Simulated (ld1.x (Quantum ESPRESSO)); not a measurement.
## californium: TM pseudisation with LDA (PZ), scalar-relativistic reference atom.

Input for ld1.x (Quantum ESPRESSO) 7.5:

```
&input
   title='Cf', zed=98., rel=1, dft='PZ', iswitch=3,
   config='[Rn] 5f9 6d1 7s2 7p0',
   nld=4, rlderiv=3.65, eminld=-3.0, emaxld=5.0, deld=0.02
 /
 &inputp
   pseudotype=2, tm=.true., lloc=2,
   nlcc=.false.,
   file_pseudopw='Cf.UPF', file_wfcaegen='ae.wfc', file_wfcncgen='nc.wfc', file_beta='beta', file_chi='chi'
 /
4
7S  1  0   2.00   0.00  2.50  2.50  0.0
7P  2  1   0.00   0.00  3.35  3.35  0.0
5F  4  3   9.00   0.00  1.60  1.60  0.0
6D  3  2   1.00   0.00  3.10  3.10  0.0
 &test
   configts(1)='5f9 6d1 7s2 7p0'
 /
```

Command:

```bash
ld1.x < Cf.in > Cf.out
```

The program printed (shortened: banner, matrices, multipoles, cross overlaps and the repeated all-electron block are left out):

```
Program LD1 v.7.5
     --------------------------- All-electron run ----------------------------

     Cf
     scalar relativistic calculation

     atomic number is 98.00
     dft =PZ   lsd =0 sic =0 latt =0  beta=0.20 tr2=1.0E-14
     Exchange-correlation= PZ
                           (   1   1   0   0   0   0   0)
     mesh =1297 r(mesh) = 100.99111 a.u. xmin = -7.00 dx = 0.01250
     1 Ry =  13.60569312 eV, c = 137.03599908

     n l     nl                  e(Ry)          e(Ha)          e(eV)
     1 0     1S 1( 2.00)     -9976.8579     -4988.4289   -135742.0666
     2 0     2S 1( 2.00)     -1912.3377      -956.1688    -26018.6795
     2 1     2P 1( 6.00)     -1548.3861      -774.1931    -21066.8667
     3 0     3S 1( 2.00)      -492.6639      -246.3319     -6703.0335
     3 1     3P 1( 6.00)      -393.2478      -196.6239     -5350.4092
     4 0     4S 1( 2.00)      -130.2425       -65.1212     -1772.0392
     4 1     4P 1( 6.00)       -97.8915       -48.9457     -1331.8814
     3 2     3D 1(10.00)      -315.8818      -157.9409     -4297.7912
     5 0     5S 1( 2.00)       -30.0013       -15.0006      -408.1882
     5 1     5P 1( 6.00)       -19.6650        -9.8325      -267.5563
     4 2     4D 1(10.00)       -68.4625       -34.2313      -931.4798
     6 0     6S 1( 2.00)        -4.4361        -2.2180       -60.3557
     5 2     5D 1(10.00)        -9.6754        -4.8377      -131.6400
     4 3     4F 1(14.00)       -38.3009       -19.1504      -521.1101
     6 1     6P 1( 6.00)        -2.0041        -1.0021       -27.2672
     5 3     5F 1( 9.00)        -0.6192        -0.3096        -8.4242
     6 2     6D 1( 1.00)        -0.1461        -0.0731        -1.9879
     7 0     7S 1( 2.00)        -0.3586        -0.1793        -4.8786
     7 1     7P 1( 0.00)        -0.0861        -0.0430        -1.1713

     final scf error:  9.4E-15 reached in  28 iterations

     Etot =  -65859.126006 Ry,  -32929.563003 Ha, -896059.057780 eV

     Ekin =   79969.769806 Ry,   39984.884903 Ha, 1088044.147099 eV
     Encl = -169054.143835 Ry,  -84527.071917 Ha,-2300098.802189 eV
     Eh   =   24253.614018 Ry,   12126.807009 Ha,  329987.229447 eV
     Exc  =   -1028.365994 Ry,    -514.182997 Ha,  -13991.632137 eV

     normalization and overlap integrals

     s(1S/1S) =  1.000000  <r> =   0.0124  <r2> =    0.0002  r(max) =   0.0072
     s(2S/2S) =  1.000000  <r> =   0.0519  <r2> =    0.0032  r(max) =   0.0435
     s(2P/2P) =  1.000000  <r> =   0.0494  <r2> =    0.0030  r(max) =   0.0379
     s(3S/3S) =  1.000000  <r> =   0.1342  <r2> =    0.0207  r(max) =   0.1243
     s(3P/3P) =  1.000000  <r> =   0.1401  <r2> =    0.0228  r(max) =   0.1291
     s(4S/4S) =  1.000000  <r> =   0.2888  <r2> =    0.0941  r(max) =   0.2767
     s(4P/4P) =  1.000000  <r> =   0.3142  <r2> =    0.1121  r(max) =   0.2982
     s(3D/3D) =  1.000000  <r> =   0.1279  <r2> =    0.0191  r(max) =   0.1057
     s(5S/5S) =  1.000000  <r> =   0.5881  <r2> =    0.3866  r(max) =   0.5641
     s(5P/5P) =  1.000000  <r> =   0.6663  <r2> =    0.4983  r(max) =   0.6313
     s(4D/4D) =  1.000000  <r> =   0.3249  <r2> =    0.1213  r(max) =   0.3020
     s(6S/6S) =  1.000000  <r> =   1.2882  <r2> =    1.8549  r(max) =   1.1794
     s(5D/5D) =  1.000000  <r> =   0.7714  <r2> =    0.6757  r(max) =   0.7065
     s(4F/4F) =  1.000000  <r> =   0.3157  <r2> =    0.1159  r(max) =   0.2567
     s(6P/6P) =  1.000000  <r> =   1.6275  <r2> =    2.9900  r(max) =   1.4227
     s(5F/5F) =  1.000000  <r> =   1.1471  <r2> =    1.6221  r(max) =   0.8629
     s(6D/6D) =  1.000000  <r> =   3.1654  <r2> =   12.3346  r(max) =   2.2035
     s(7S/7S) =  1.000000  <r> =   3.6860  <r2> =   15.4209  r(max) =   3.1269
     s(7P/7P) =  1.000000  <r> =   5.7729  <r2> =   38.5005  r(max) =   4.7234

     ------------------------ End of All-electron run ------------------------

     --------------------- Generating NC pseudopotential ---------------------

      Generating local pot.: lloc=2, matching radius rcloc =   3.1000

      Wfc   7S  rcut= 2.497  Using Troullier-Martins method

      Wfc   7P  rcut= 3.370  Using Troullier-Martins method

      Wfc   5F  rcut= 1.592  Using Troullier-Martins method

     ------------------- End of pseudopotential generation -------------------

     Computing logarithmic derivative in   3.65575
     Computing logarithmic derivative in   3.65575
     Computing the partial wave expansion
     R is outside the sphere for l=    0 j= 0.00
     R is outside the sphere for l=    1 j= 0.00
       no projector for channel:   2
     R is outside the sphere for l=    3 j= 0.00

     ---------------------- Testing the pseudopotential ----------------------

     Cf
     scalar relativistic calculation

     atomic number is 98.00   valence charge is 12.00
     dft =PZ   lsd =0 sic =0 latt =0  beta=0.20 tr2=1.0E-14
     mesh =1297 r(mesh) = 100.99111 xmin = -7.00 dx = 0.01250

     n l     nl             e AE (Ry)        e PS (Ry)    De AE-PS (Ry)
     4 3     5F   1( 9.00)       -0.61917       -0.61917        0.00000
     3 2     6D   1( 1.00)       -0.14610       -0.14610        0.00000
     1 0     7S   1( 2.00)       -0.35857       -0.35857       -0.00000
     2 1     7P   1( 0.00)       -0.08609       -0.08608       -0.00000

     eps = 1.9E-15  iter = 12

     Etot =  -65859.126006 Ry,  -32929.563003 Ha, -896059.057780 eV
     Etotps =   -85.995614 Ry,     -42.997807 Ha,   -1170.029927 eV

     Ekin =     148.231738 Ry,      74.115869 Ha,    2016.795540 eV
     Encl =    -195.063467 Ry,     -97.531733 Ha,   -2653.973669 eV
     Ehrt =      83.531486 Ry,      41.765743 Ha,    1136.503766 eV
     Ecxc =     -12.752703 Ry,      -6.376351 Ha,    -173.509358 eV
     Epseu=    -109.942668 Ry,     -54.971334 Ha,   -1495.846206 eV

     ---------------------- End of pseudopotential test ----------------------
```

Note: ghost state, extra bound levels that the all-electron valence spectrum of the same l lacks: s at -10.7 eV. A true bound ghost makes a file unfit for plane-wave use.

Generation and configuration tests took about 9.7 s on one core of a shared server CPU.

Transferability test of the new file with ld1.x, input:

```
&input
   title='Cf', zed=98., rel=1, dft='PZ', iswitch=2,
   config='[Rn] 5f9 6d1 7s2 7p0'
 /
 &test
   file_pseudo='Cf.UPF', nconf=10,
   configts(1)='5f9 6d1 7s2 7p0',
   configts(2)='5f10 6d0 7s2 7p0',
   configts(3)='5f10 6d0 7s1 7p0',
   configts(4)='5f10 6d0 7s0 7p0',
   configts(5)='5f9 6d0 7s2 7p0',
   configts(6)='5f9 6d0 7s0 7p0',
   configts(7)='5f10 6d0 7s1 7p1',
   configts(8)='5f10 6d0 7s0 7p1',
   configts(9)='5f9 6d1 7s2 7p0', lsdts(9)=1,
   configts(10)='5f10 6d0 7s2 7p0', lsdts(10)=1
 /
```

```bash
ld1.x < Cf.test.in > Cf.test.out
```

Pseudopotential blocks of its output, shortened (energy terms left out; the distinct warnings before each block abridged to one line each):

```
     ---------------------- Testing the pseudopotential ----------------------

     n l     nl             e AE (Ry)        e PS (Ry)    De AE-PS (Ry)
     4 3     5F   1( 9.00)       -0.61917       -0.61917        0.00000
     3 2     6D   1( 1.00)       -0.14610       -0.14610        0.00000
     1 0     7S   1( 2.00)       -0.35857       -0.35857       -0.00000
     2 1     7P   1( 0.00)       -0.08609       -0.08608       -0.00000

     eps = 3.7E-15  iter = 11

     Etot =  -65859.126006 Ry,  -32929.563003 Ha, -896059.057780 eV
     Etotps =   -85.995614 Ry,     -42.997807 Ha,   -1170.029934 eV

     ---------------------- End of pseudopotential test ----------------------

          BEWARE! Errors in PS-KS equations
     Warning: n=1, l=0 expected 0 nodes, found 1
     Warning: n=2, l=1 expected 0 nodes, found 4
     Warning: n=4, l=3 expected 0 nodes, found 1
     ---------------------- Testing the pseudopotential ----------------------

     n l     nl             e AE (Ry)        e PS (Ry)    De AE-PS (Ry)
     4 3     5F   1(10.00)       -0.31034       -0.19790       -0.11244  !
     3 2     6D   1( 0.00)       -0.06937       -0.02081       -0.04856  !
     1 0     7S   1( 2.00)       -0.30731       -0.38160        0.07429  !
     2 1     7P   1( 0.00)       -0.06839       -0.06839        0.00000

     eps = 1.2E-17  iter = 11

     Etot =  -65859.486342 Ry,  -32929.743171 Ha, -896063.960407 eV
     Etotps =    -2.742188 Ry,      -1.371094 Ha,     -37.309367 eV
     dEtot_ae =      -0.360336 Ry
     dEtot_ps =      83.253426 Ry,   Delta E=     -83.613763 Ry

     ---------------------- End of pseudopotential test ----------------------

          BEWARE! Errors in PS-KS equations
     Warning: n=3, l=2 expected 0 nodes, found 1
     ---------------------- Testing the pseudopotential ----------------------

     n l     nl             e AE (Ry)        e PS (Ry)    De AE-PS (Ry)
     4 3     5F   1(10.00)       -0.80290       -0.26039       -0.54251  !
     3 2     6D   1( 0.00)       -0.49541       -0.49541        0.00000
     1 0     7S   1( 1.00)       -0.71060       -0.75347        0.04288  !
     2 1     7P   1( 0.00)       -0.38576       -0.38576        0.00000

     eps = 5.5E-15  iter = 27

     Etot =  -65858.982023 Ry,  -32929.491012 Ha, -896057.098799 eV
     Etotps =    -3.357390 Ry,      -1.678695 Ha,     -45.679615 eV
     dEtot_ae =       0.143982 Ry
     dEtot_ps =      82.638224 Ry,   Delta E=     -82.494242 Ry

     ---------------------- End of pseudopotential test ----------------------

          ---------------------- Testing the pseudopotential ----------------------

     n l     nl             e AE (Ry)        e PS (Ry)    De AE-PS (Ry)
     4 3     5F   1(10.00)       -1.36613       -1.29190       -0.07422  !
     3 2     6D   1( 0.00)       -0.98077       -0.94446       -0.03631  !
     1 0     7S   1( 0.00)       -1.13986       -1.10861       -0.03124  !
     2 1     7P   1( 0.00)       -0.72139       -0.72604        0.00464

     eps = 5.3E-15  iter =  7

     Etot =  -65858.056358 Ry,  -32929.028179 Ha, -896044.504488 eV
     Etotps =   -84.912278 Ry,     -42.456139 Ha,   -1155.290400 eV
     dEtot_ae =       1.069647 Ry
     dEtot_ps =       1.083336 Ry,   Delta E=      -0.013689 Ry

     ---------------------- End of pseudopotential test ----------------------

          ---------------------- Testing the pseudopotential ----------------------

     n l     nl             e AE (Ry)        e PS (Ry)    De AE-PS (Ry)
     4 3     5F   1( 9.00)       -1.20642       -1.23717        0.03076  !
     3 2     6D   1( 0.00)       -0.64891       -0.65369        0.00478
     1 0     7S   1( 2.00)       -0.81352       -0.81436        0.00084
     2 1     7P   1( 0.00)       -0.44326       -0.52900        0.08573  !

     eps = 2.6E-15  iter = 20

     Etot =  -65858.739867 Ry,  -32929.369934 Ha, -896053.804104 eV
     Etotps =   -85.607297 Ry,     -42.803649 Ha,   -1164.746617 eV
     dEtot_ae =       0.386138 Ry
     dEtot_ps =       0.388317 Ry,   Delta E=      -0.002179 Ry

     ---------------------- End of pseudopotential test ----------------------

          ---------------------- Testing the pseudopotential ----------------------

     n l     nl             e AE (Ry)        e PS (Ry)    De AE-PS (Ry)
     4 3     5F   1( 9.00)       -2.43337       -2.45104        0.01767  !
     3 2     6D   1( 0.00)       -1.73567       -1.70566       -0.03001  !
     1 0     7S   1( 0.00)       -1.76776       -1.85552        0.08775  !
     2 1     7P   1( 0.00)       -1.23127       -1.23127        0.00000

     eps = 1.2E-15  iter =  9

     Etot =  -65856.164020 Ry,  -32928.082010 Ha, -896018.757918 eV
     Etotps =   -83.056733 Ry,     -41.528367 Ha,   -1130.044421 eV
     dEtot_ae =       2.961985 Ry
     dEtot_ps =       2.938881 Ry,   Delta E=       0.023104 Ry

     ---------------------- End of pseudopotential test ----------------------

          BEWARE! Errors in PS-KS equations
     ---------------------- Testing the pseudopotential ----------------------

     n l     nl             e AE (Ry)        e PS (Ry)    De AE-PS (Ry)
     4 3     5F   1(10.00)       -0.44383       -0.03289       -0.41095  !
     3 2     6D   1( 0.00)       -0.16403       -0.04921       -0.11482  !
     1 0     7S   1( 1.00)       -0.39073       -0.49042        0.09969  !
     2 1     7P   1( 1.00)       -0.12781       -0.22879        0.10098  !

     eps = 1.2E-15  iter = 40

     Etot =  -65859.236661 Ry,  -32929.618331 Ha, -896060.563328 eV
     Etotps =    -1.048068 Ry,      -0.524034 Ha,     -14.259692 eV
     dEtot_ae =      -0.110656 Ry
     dEtot_ps =      84.947546 Ry,   Delta E=     -85.058202 Ry

     ---------------------- End of pseudopotential test ----------------------

          ---------------------- Testing the pseudopotential ----------------------

     n l     nl             e AE (Ry)        e PS (Ry)    De AE-PS (Ry)
     4 3     5F   1(10.00)       -0.92606       -0.86181       -0.06425  !
     3 2     6D   1( 0.00)       -0.58738       -0.56426       -0.02312  !
     1 0     7S   1( 0.00)       -0.78604       -0.76540       -0.02064  !
     2 1     7P   1( 1.00)       -0.45144       -0.45027       -0.00116

     eps = 5.0E-15  iter = 17

     Etot =  -65858.653865 Ry,  -32929.326932 Ha, -896052.633978 eV
     Etotps =   -85.506467 Ry,     -42.753234 Ha,   -1163.374751 eV
     dEtot_ae =       0.472141 Ry
     dEtot_ps =       0.489147 Ry,   Delta E=      -0.017006 Ry

     ---------------------- End of pseudopotential test ----------------------

          BEWARE! Errors in PS-KS equations
     ---------------------- Testing the pseudopotential ----------------------

     n l     nl             e AE (Ry)        e PS (Ry)    De AE-PS (Ry)
     4 3     5F   1( 7.00)       -0.69497       -0.00000       -0.69497  !
     3 2     6D   1( 1.00)       -0.16852       -0.00000       -0.16852  !
     1 0     7S   1( 1.00)       -0.37370       -0.00000       -0.37370  !
     2 1     7P   1( 0.00)       -0.09166       -0.09166        0.00000
     4 3     5F   2( 2.00)       -0.49349       -0.00000       -0.49349  !
     3 2     6D   2( 0.00)       -0.10809       -0.03243       -0.07566  !
     1 0     7S   2( 1.00)       -0.33171       -0.18720       -0.14452  !
     2 1     7P   2( 0.00)       -0.07500       -0.07500        0.00000

     eps = 2.0E-15  iter = 76

     Etot =  -65859.392744 Ry,  -32929.696372 Ha, -896062.686943 eV
     Etotps =    -0.365348 Ry,      -0.182674 Ha,      -4.970810 eV
     dEtot_ae =      -0.266739 Ry
     dEtot_ps =      85.630266 Ry,   Delta E=     -85.897005 Ry

     ---------------------- End of pseudopotential test ----------------------

          BEWARE! Errors in PS-KS equations
     ---------------------- Testing the pseudopotential ----------------------

     n l     nl             e AE (Ry)        e PS (Ry)    De AE-PS (Ry)
     4 3     5F   1( 7.00)       -0.37379       -0.00024       -0.37355  !
     3 2     6D   1( 0.00)       -0.07975       -0.02392       -0.05582  !
     1 0     7S   1( 1.00)       -0.31355       -0.12685       -0.18670  !
     2 1     7P   1( 0.00)       -0.07008       -0.07008        0.00000
     4 3     5F   2( 3.00)       -0.22737       -0.00000       -0.22737  !
     3 2     6D   2( 0.00)       -0.05818       -0.01745       -0.04072  !
     1 0     7S   2( 1.00)       -0.30028       -0.39036        0.09008  !
     2 1     7P   2( 0.00)       -0.06678       -0.06678        0.00000

     eps = 3.8E-15  iter = 39

     Etot =  -65859.632793 Ry,  -32929.816397 Ha, -896065.952976 eV
     Etotps =    -0.518866 Ry,      -0.259433 Ha,      -7.059529 eV
     dEtot_ae =      -0.506788 Ry
     dEtot_ps =      85.476748 Ry,   Delta E=     -85.983536 Ry

     ---------------------- End of pseudopotential test ----------------------
```
